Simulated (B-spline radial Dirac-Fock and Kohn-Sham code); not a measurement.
# Internal conversion coefficients of Mc at 500 keV

Z = 115 (moscovium), transition energy 500 keV. Level of theory: a Dirac-Hartree-Slater potential of the neutral atom with a Latter tail (no hole, which puts coefficients of high multipoles low close above an edge), finite nucleus with surface currents; a B-spline atomic structure program. Subshells that would emit electrons below 1 keV are left out.

```
subshell  electron energy (keV)        E1        E2        M2        M3     M5
       K                 293.39    0.0201    0.0730      2.43      3.16   5.74
      L1                 457.33   0.00334    0.0316     0.862      1.91   10.7
      L2                 458.22   0.00155    0.0746     0.213     0.595   4.71
      L3                 470.98  0.000401   0.00912    0.0336     0.395   10.4
      M1                 488.45  0.000801   0.00888     0.232     0.559   3.72
      M2                 488.93  0.000407    0.0215    0.0634     0.187   1.66
      M3                 492.03  0.000118   0.00294    0.0110     0.137   4.04
      M4                 492.83  3.92e-06  6.20e-05  0.000270   0.00327  0.148
      M5                 493.34  3.85e-06  1.53e-05  1.01e-05  0.000447  0.131
   total                           0.0273     0.236      3.98      7.33   45.6
```

Q: For a pure E1 transition, what fraction of decays emits a photon?

A: 1/(1 + α) = 0.973 with the total α = 0.0273; the total includes the outer subshells that are not listed.

Values without a named source are computed, but for edge energies of neutral atoms, which are taken from tables.
